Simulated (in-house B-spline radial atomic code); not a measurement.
# Ra II (Ra+): [Kr] (4d3/2)3 (4d5/2)6 4f14 5s2 5p6 5d10 6s2 6p6 7s2 (with a hole in an inner shell)

Method: Dirac-Kohn-Sham LDA VWN5, spherical fractional occupations, Fermi nucleus of rms radius 5.7211 fm. Calculated with a radial B-spline atomic code at the basis-set limit.

Screening seen three ways: the hydrogenic charge with the same mean radius, Z_r = [3n² - l(l+1)]/(2<r>), the one with the same energy, Z_e = n√(-2ε), and Slater's rules. Values are occupation-weighted means over j. An effective charge above Z reflects the relativistic contraction of the inner shells.

```json
{"shell": "1s", "electrons": "2", "ε (eV)": "-103870", "<r> (bohr)": "0.01458", "Z_r": "102.90", "Z_e": "87.37", "Slater": "87.70"}
{"shell": "2s", "electrons": "2", "ε (eV)": "-19110", "<r> (bohr)": "0.0605", "Z_r": "99.18", "Z_e": "74.95", "Slater": "83.85"}
{"shell": "2p", "electrons": "6", "ε (eV)": "-16374", "<r> (bohr)": "0.05568", "Z_r": "89.80", "Z_e": "69.38", "Slater": "83.85"}
{"shell": "3s", "electrons": "2", "ε (eV)": "-4769", "<r> (bohr)": "0.1573", "Z_r": "85.82", "Z_e": "56.17", "Slater": "76.75"}
{"shell": "3p", "electrons": "6", "ε (eV)": "-3986.3", "<r> (bohr)": "0.1597", "Z_r": "78.26", "Z_e": "51.35", "Slater": "76.75"}
{"shell": "3d", "electrons": "10", "ε (eV)": "-3149.6", "<r> (bohr)": "0.1462", "Z_r": "71.80", "Z_e": "45.64", "Slater": "66.85"}
{"shell": "4s", "electrons": "2", "ε (eV)": "-1194.7", "<r> (bohr)": "0.3432", "Z_r": "69.94", "Z_e": "37.48", "Slater": "60.25"}
{"shell": "4p", "electrons": "6", "ε (eV)": "-933.72", "<r> (bohr)": "0.3657", "Z_r": "62.90", "Z_e": "33.14", "Slater": "60.25"}
{"shell": "4d", "electrons": "9", "ε (eV)": "-622.19", "<r> (bohr)": "0.3831", "Z_r": "54.81", "Z_e": "27.05", "Slater": "49.20"}
{"shell": "4f", "electrons": "14", "ε (eV)": "-305.68", "<r> (bohr)": "0.3836", "Z_r": "46.93", "Z_e": "18.96", "Slater": "38.45"}
{"shell": "5s", "electrons": "2", "ε (eV)": "-263.63", "<r> (bohr)": "0.7235", "Z_r": "51.83", "Z_e": "22.01", "Slater": "31.20"}
{"shell": "5p", "electrons": "6", "ε (eV)": "-182.77", "<r> (bohr)": "0.809", "Z_r": "45.12", "Z_e": "18.33", "Slater": "31.20"}
{"shell": "5d", "electrons": "10", "ε (eV)": "-86.806", "<r> (bohr)": "0.9688", "Z_r": "35.61", "Z_e": "12.63", "Slater": "17.85"}
{"shell": "6s", "electrons": "2", "ε (eV)": "-46.99", "<r> (bohr)": "1.613", "Z_r": "33.48", "Z_e": "11.15", "Slater": "11.25"}
{"shell": "6p", "electrons": "6", "ε (eV)": "-27.536", "<r> (bohr)": "1.962", "Z_r": "27.01", "Z_e": "8.54", "Slater": "11.25"}
{"shell": "7s", "electrons": "2", "ε (eV)": "-9.3838", "<r> (bohr)": "3.942", "Z_r": "18.65", "Z_e": "5.81", "Slater": "3.85"}
```

The least bound orbital is 7s1/2 at -9.384 eV, and it is also the most diffuse (<r> = 3.942 bohr). The part-filled 4d shell lies below the filled 7s shell in orbital energy.

For the 1s electron the small component carries 11.5 % of the norm, the zero-frequency Breit interaction raises the level by 437.4 eV, self-energy by 292.7 eV, and vacuum polarisation lowers it by 68.47 eV.

Time and hardware: the calculation behind this took 1.6 s (wall time) on one thread (processor not recorded).
